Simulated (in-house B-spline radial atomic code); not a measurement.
Orbital energies and mean radii along the 20-electron series, configuration 1s2 2s2 2p6 3s2 3p6 3d3/2(2). The effective charge is n√(-2ε), a non-relativistic measure. Computed with a radial B-spline atomic code at the basis-set limit: Dirac-Hartree-Fock, jj configuration that fills j = l - 1/2 first, finite nuclei.

```
  ion   Z  energy of 3p1/2 (Eh)  mean radius of 3p1/2 (bohr)  energy of 2p1/2 (Eh)  mean radius of 2p1/2 (bohr)  effective charge of 3p1/2
 W54+  74               -214.36                      0.17835               -562.57                       0.0632                     62.117
Re55+  75               -222.16                      0.17511               -582.17                     0.062024                     63.236
Os56+  76               -230.12                      0.17196                -602.2                     0.060876                      64.36
Ir57+  77               -238.26                      0.16889               -622.68                     0.059754                     65.488
Pt58+  78               -246.57                       0.1659               -643.61                     0.058659                      66.62
Au59+  79               -255.05                        0.163               -665.01                     0.057588                     67.757
Hg60+  80               -263.72                      0.16016               -686.88                     0.056541                     68.898
Tl61+  81                     ?                            ?                     ?                            ?                          ?
Pb62+  82                     ?                            ?                     ?                            ?                          ?
Bi63+  83               -290.83                      0.15206               -755.44                     0.053531                     72.353
Po64+  84               -300.25                      0.14949                -779.3                     0.052568                     73.515
At65+  85                     ?                            ?                     ?                            ?                          ?
Rn66+  86               -319.68                      0.14453               -828.63                       0.0507                     75.857
Fr67+  87                -329.7                      0.14213               -854.12                     0.049792                     77.036
```

Task: Fill in the row of Tl61+.

Result: energy of 3p1/2 (Eh): -272.57; mean radius of 3p1/2 (bohr): 0.15739; energy of 2p1/2 (Eh): -709.24; mean radius of 2p1/2 (bohr): 0.055516; effective charge of 3p1/2: 70.045.

Task: Fill in the row of Pb62+.

Result: energy of 3p1/2 (Eh): -281.61; mean radius of 3p1/2 (bohr): 0.1547; energy of 2p1/2 (Eh): -732.08; mean radius of 2p1/2 (bohr): 0.054513; effective charge of 3p1/2: 71.196.

Task: Fill in the row of At65+.

Result: energy of 3p1/2 (Eh): -309.86; mean radius of 3p1/2 (bohr): 0.14698; energy of 2p1/2 (Eh): -803.7; mean radius of 2p1/2 (bohr): 0.051625; effective charge of 3p1/2: 74.683.

Task: How does the screening of 3p1/2 change?

Result: Z less the effective charge goes from 11.88 at Z = 74 to 9.96 at Z = 87; as the effective charge is taken from the energy by the non-relativistic formula, relativistic binding enters this too.

Cost: 14 timed runs behind this took 0.2 to 0.32 s of wall time each (median 0.3 s), on one thread (processor not recorded).
